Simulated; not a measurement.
Several settings on one geometry of HfCp(NMe2)3 (C11H23HfN3) (that of the charge 0 singlet, PBE-D4/def2-SVP). The program on 2 threads of AMD EPYC 7R13 on a shared host and a share (18 GiB) of an NVIDIA H100 80GB HBM3; times are rough.

```xyz
38

Hf   -0.025    0.006    0.296
C    -1.242   -0.088    2.542
C    -0.561    1.165    2.546
C     0.839    0.902    2.587
C     1.024   -0.515    2.616
C    -0.262   -1.127    2.591
H    -2.331   -0.236    2.521
H    -1.029    2.157    2.520
H     1.631    1.661    2.605
H     1.988   -1.039    2.652
H    -0.469   -2.204    2.613
N     1.893   -0.009   -0.500
C     2.047   -0.545   -1.846
C     3.173    0.405    0.035
H     2.457    0.220   -2.552
H     1.074   -0.889   -2.250
H     2.752   -1.414   -1.873
H     3.076    0.820    1.056
H     3.903   -0.443    0.082
H     3.650    1.194   -0.598
N    -0.928    1.610   -0.648
C    -2.281    2.008   -0.318
C    -0.301    2.522   -1.584
H    -2.329    3.023    0.154
H    -2.754    1.291    0.387
H    -2.937    2.045   -1.224
H     0.726    2.185   -1.830
H    -0.876    2.594   -2.541
H    -0.229    3.562   -1.178
N    -0.943   -1.599   -0.645
C    -0.463   -2.941   -0.383
C    -2.087   -1.586   -1.532
H    -1.223   -3.584    0.131
H     0.445   -2.925    0.259
H    -0.178   -3.472   -1.326
H    -2.413   -0.547   -1.736
H    -1.854   -2.064   -2.517
H    -2.963   -2.143   -1.111
```

Totals from different functionals, basis sets or treatments of relativity can't be compared as stabilities.

In the def2 sets Hf takes a core potential; there is no spin–orbit coupling.

The spins typed aren't always the lowest for that charge.

Task: Give the basis size and estimate the energy, ⟨S²⟩ and time of these runs.

```csv
run,method,charge,state,further keys
1,RKS PBE0-D3(BJ)-ATM/def2-TZVP,0,singlet,fitting: {mean_field: def2-universal-jkfit}; scf: {lower_state_search: off}; forces asked
2,UKS B3LYP5/def2-SVP,1,doublet,scf: {omitted_lower_state_checks: [starts]}; forces asked
3,UKS B97/def2-mTZVP,-1,doublet,"point_charges: [{charge: 2.00, position_ang: [6.989, -0.470, -0.178]}]; scf: {omitted_lower_state_checks: [starts]}"
```

Result: 
```csv
run,functions,energy (Eh),⟨S²⟩,wall time
1,612,-644.9082,–,4.8 s
2,343,-644.2635,0.77,10 s
3,371,-645.5727,0.75,9 s
```

The highest occupied level of an anion often lies above zero with these methods, and sets without diffuse functions describe the outer electron poorly.
